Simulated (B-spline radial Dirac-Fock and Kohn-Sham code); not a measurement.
Electron momentum distribution of Fr⁶²⁺: Compton profiles

System: francium as Fr⁶²⁺, [Ar] 3d7.

Input of the calculation (task.json; shells as n, l, electrons):

```json
{"items": [{
  "Z": 87,
  "q": 62,
  "cfg": [[1, 0, 2], [2, 0, 2], [2, 1, 6], [3, 0, 2], [3, 1, 6], [3, 2, 7]],
  "A": 223,
  "rrms": 5.6951,
  "do": ["scatter"],
  "s": [0.0, 0.05, 0.06, 0.08, 0.1, 0.12, 0.15, 0.19, 0.23, 0.29, 0.36, 0.45, 0.56, 0.7, 0.87, 1.09, 1.35, 1.68, 2.09, 2.61, 3.24, 4.04, 5.03],
  "pz": [0, 0.1, 0.2, 0.3, 0.4, 0.5, 0.6, 0.8, 1.0, 1.2, 1.4, 1.6, 1.8, 2.0, 2.5, 3.0, 4.0, 5.0, 7.0, 10.0, 15.0, 20.0, 30.0, 40.0, 60.0, 100.0],
  "hv_scatter": [1000, 2000, 10000, 17479.3, 30000, 50000, 500000, 1000000]
}]}
```

Launch: `python xray_run.py task.json out`

Level of theory: the impulse approximation on Dirac-Fock densities; a radial finite-basis atomic code. pz is in atomic units of momentum; subshell profiles are per electron, for a selection of subshells; open shells are spread over both j values by their weights.

| pz | J total | J 2p1/2 | J 3p3/2 | J 3d5/2 |
| --- | --- | --- | --- | --- |
| 5 | 0.6272 | 0.0139 | 0.0364 | 0.0253 |
| 7 | 0.5740 | 0.0138 | 0.0326 | 0.0250 |
| 10 | 0.4754 | 0.0136 | 0.0234 | 0.0235 |
| 15 | 0.3153 | 0.0129 | 0.00869 | 0.0176 |
| 20 | 0.2042 | 0.0115 | 0.00278 | 0.0105 |
| 30 | 0.09395 | 0.00771 | 0.00182 | 0.00260 |
| 40 | 0.04804 | 0.00449 | 0.00126 | 0.000588 |
| 60 | 0.01646 | 0.00134 | 0.000304 | 4.03e-05 |
| 100 | 0.003814 | 0.000159 | 1.99e-05 | < 1e-6 |

Question: What is the peak value J(0), and which subshell contributes most to it?

Answer: J(0) = 0.6854. The 3p3/2 subshell gives the largest part, 22 %.

Mean momentum ⟨p⟩ by subshell (a.u.): 1s1/2 100, 2s1/2 35.9, 2p1/2 46.8, 2p3/2 38.9, 3s1/2 18.8, 3p1/2 22.2, 3p3/2 20.0, 3d3/2 23.8, 3d5/2 23.1.
